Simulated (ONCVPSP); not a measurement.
Varying the ONCV potential for U

Base potential:

* Element: uranium (U)
* Generator: ONCVPSP 4.0.1
* Type: optimised norm-conserving Vanderbilt (ONCV)
* Functional: PBE
* Relativity: scalar-relativistic
* Frozen core: [Xe] 4f14 5d10
* Valence charge: 14
* Reference configuration: 5f2 6s2 6p6 6d2 7s2
* Partial waves: 6s+7s: rc 2.65 bohr, ncon 4, nbas 7, qcut 5.1 1/bohr, 2 projectors; 6p: rc 2.80 bohr, ncon 4, nbas 8, qcut 6.2 1/bohr, 3 projectors, debl 3.2 Ha; 6d: rc 3.60 bohr, ncon 4, nbas 8, qcut 4.5 1/bohr, 2 projectors, debl 3.2 Ha; 5f: rc 1.50 bohr, ncon 4, nbas 8, qcut 9.4 1/bohr, 2 projectors, debl 2 Ha
* Local potential: polynomial inside 1.40 bohr (lpopt 5, dvloc0 3 Ha)
* Core correction: Teter function, fcfact 6, rcfact 1.35

Cutoffs, loose and tight: the cutoffs (Ha) at which the residual kinetic energy of the hardest occupied pseudo-wave falls to 1 and 0.1 mHa per electron. They do not see the model core or the augmentation charge, which bear on the density cutoff. Test errors are all-electron minus pseudo excitation energies from the reference, over the configurations 5f3 6s2 6p6 6d1 7s2; 5f3 6s2 6p6 6d1 7s1; 5f3 6s2 6p6 6d1 7s0; 5f3 6s1 6p6 6d1 7s2. A dash means not determined; rows that change the core or the reference have their own tests. The largest error is taken over the tests solved by every variant that gives reliable tests at all: 5f3 6s1 6p6 6d1 7s2; 5f3 6s2 6p6 6d1 7s0; 5f3 6s2 6p6 6d1 7s1.

A true bound ghost makes a file unfit for plane-wave use even where its test errors are small: the radial tests pick states by their node count and pass the ghost by.

| change | outcome | cutoff, loose | cutoff, tight | bound ghosts | GHOST(+) flags above zero | largest test error (meV) |
| --- | --- | --- | --- | --- | --- | --- |
| base | generated | 40 Ha | 59 Ha | s | p | -64 |
| d: qcut 2.6 | generated | 40 Ha | 59 Ha | s | p, d | -151 |
| d: qcut 4.3 | generated | 40 Ha | 59 Ha | s | p | -67 |
| d: qcut 4.9 | generated | 40 Ha | 59 Ha | s | p | -60 |
| d: qcut 5.4 | generated | 40 Ha | 59 Ha | s | p | -60 |
| d: qcut 6.9 | failed: ERROR pspot: first pseudo wave function has node, program will stop | – | – | – | – | – |

(1) What comes out with this change to the base: d: qcut 3.9?

(2) What comes out with this change to the base: d: qcut 3.2?

(3) What comes out with this change to the base: d: qcut 6.1?

## Answers

(1) outcome: generated; cutoff, loose: 40 Ha; cutoff, tight: 59 Ha; bound ghosts: s; GHOST(+) flags above zero: p; largest test error (meV): -75.

(2) outcome: generated; cutoff, loose: 40 Ha; cutoff, tight: 59 Ha; bound ghosts: s; GHOST(+) flags above zero: p, d; largest test error (meV): -102.

(3) outcome: generated; cutoff, loose: 40 Ha; cutoff, tight: 59 Ha; bound ghosts: s, d; GHOST(+) flags above zero: p, d; largest test error (meV): -84.

Reading the sweep of the qcut of the d channel (base included, trends over the rows without a ghost): Bound ghosts are found at 2.6, 3.2, 3.9, 4.3, 4.5, 4.9, 5.4, 6.1 1/bohr. Every judged row has one, so this setting neither creates nor removes them. The generation fails at 6.9 1/bohr.

Run times: 9 timed runs behind this (1 unconverged or failed) lasted 1.7 to 7.6 s of wall time each (median 7.5 s), on one thread (processor not recorded).
